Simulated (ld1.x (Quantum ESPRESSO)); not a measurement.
# Scattering properties, ultrasoft potential for copper

copper, ultrasoft, made with ld1.x (Quantum ESPRESSO) 7.5 (PBE, scalar-relativistic). Core [Ne], reference 3s2 3p6 3d10 4s0 4p0 (charge +1). Waves: 3s (bound): rcut 1.20, rcutus 1.40 bohr; 4s (bound, empty): rcut 1.20, rcutus 1.40 bohr; 3p (bound): rcut 1.40, rcutus 1.50 bohr; 4p (bound, empty): rcut 1.40, rcutus 1.50 bohr; 3d (bound): rcut 1.05, rcutus 1.35 bohr; 3d channel at 1.85 Ry: rcut 1.05, rcutus 1.35 bohr. Local part: all-electron potential smoothed inside 1.35 bohr (lloc = -2). Core correction: none. Augmentation charge: PSQ, radius 1.15 bohr.

The phase is arctan(r·u′/u) with u = r·R(r), unwrapped; energies in Ry, scanned from -11 to 5 Ry. A pole is an energy at which the radial function vanishes at the test radius. The pseudo phase is shifted by a multiple of π to meet the all-electron one at the reference energy, and phase errors are pseudo minus all-electron; the curves can meet again beyond the range given. Levels narrower than the energy grid can be missing from the lists of poles.

Question: For each channel, where are the poles, and over which energies does the pseudopotential scatter like the atom?

Answer:

```json
{"channel": "s", "radius (bohr)": "1.65", "reference energy (Ry)": "-0.87", "poles, all-electron": "-8.91", "poles, pseudo": "-8.91", "unbroken range about the reference energy with phases within 0.05 rad": "the whole range", "phase error 1 Ry above the reference energy (rad)": "-0.001"}
{"channel": "p", "radius (bohr)": "1.65", "reference energy (Ry)": "-0.48", "poles, all-electron": "-5.68", "poles, pseudo": "-5.68", "unbroken range about the reference energy with phases within 0.05 rad": "the whole range", "phase error 1 Ry above the reference energy (rad)": "-0.000"}
{"channel": "d", "radius (bohr)": "1.65", "reference energy (Ry)": "-1.00", "poles, all-electron": "-0.31", "poles, pseudo": "-0.31", "unbroken range about the reference energy with phases within 0.05 rad": "the whole range", "phase error 1 Ry above the reference energy (rad)": "+0.000"}
```

Phases in the d channel:

| E (Ry) | all-electron | pseudo |
| --- | --- | --- |
| -11.00 | 1.387 | 1.387 |
| -10.76 | 1.385 | 1.385 |
| -10.52 | 1.383 | 1.383 |
| -10.28 | 1.381 | 1.381 |
| -10.04 | 1.378 | 1.378 |
| -9.80 | 1.376 | 1.376 |
| -9.56 | 1.373 | 1.373 |
| -9.32 | 1.371 | 1.371 |
| -9.08 | 1.368 | 1.368 |
| -8.84 | 1.365 | 1.365 |
| -8.60 | 1.362 | 1.362 |
| -8.36 | 1.359 | 1.359 |
| -8.12 | 1.356 | 1.356 |
| -7.88 | 1.352 | 1.352 |
| -7.64 | 1.349 | 1.349 |
| -7.40 | 1.345 | 1.345 |
| -7.16 | 1.341 | 1.341 |
| -6.92 | 1.337 | 1.337 |
| -6.68 | 1.332 | 1.332 |
| -6.44 | 1.327 | 1.327 |
| -6.20 | 1.322 | 1.322 |
| -5.96 | 1.317 | 1.317 |
| -5.72 | 1.311 | 1.311 |
| -5.48 | 1.304 | 1.304 |
| -5.24 | 1.297 | 1.297 |
| -5.00 | 1.290 | 1.290 |
| -4.76 | 1.281 | 1.281 |
| -4.52 | 1.272 | 1.272 |
| -4.28 | 1.262 | 1.262 |
| -4.04 | 1.250 | 1.250 |
| -3.80 | 1.236 | 1.237 |
| -3.56 | 1.221 | 1.221 |
| -3.32 | 1.202 | 1.202 |
| -3.08 | 1.180 | 1.180 |
| -2.84 | 1.152 | 1.153 |
| -2.60 | 1.117 | 1.117 |
| -2.36 | 1.068 | 1.068 |
| -2.12 | 0.998 | 0.998 |
| -1.88 | 0.886 | 0.886 |
| -1.64 | 0.681 | 0.680 |
| -1.40 | 0.246 | 0.246 |
| -1.16 | -0.520 | -0.520 |
| -0.92 | -1.102 | -1.102 |
| -0.68 | -1.377 | -1.377 |
| -0.44 | -1.520 | -1.520 |
| -0.20 | -1.608 | -1.608 |
| 0.04 | -1.669 | -1.669 |
| 0.28 | -1.716 | -1.716 |
| 0.52 | -1.756 | -1.755 |
| 0.76 | -1.790 | -1.790 |
| 1.00 | -1.822 | -1.822 |
| 1.24 | -1.853 | -1.853 |
| 1.48 | -1.884 | -1.884 |
| 1.72 | -1.917 | -1.917 |
| 1.96 | -1.952 | -1.952 |
| 2.20 | -1.990 | -1.990 |
| 2.44 | -2.033 | -2.033 |
| 2.68 | -2.083 | -2.083 |
| 2.92 | -2.141 | -2.141 |
| 3.16 | -2.211 | -2.211 |
| 3.40 | -2.296 | -2.296 |
| 3.64 | -2.401 | -2.400 |
| 3.88 | -2.533 | -2.531 |
| 4.12 | -2.697 | -2.694 |
| 4.36 | -2.896 | -2.892 |
| 4.60 | -3.123 | -3.117 |
| 4.84 | -3.359 | -3.351 |

Timing: the run behind this took 0.76 s on one thread (processor not recorded).
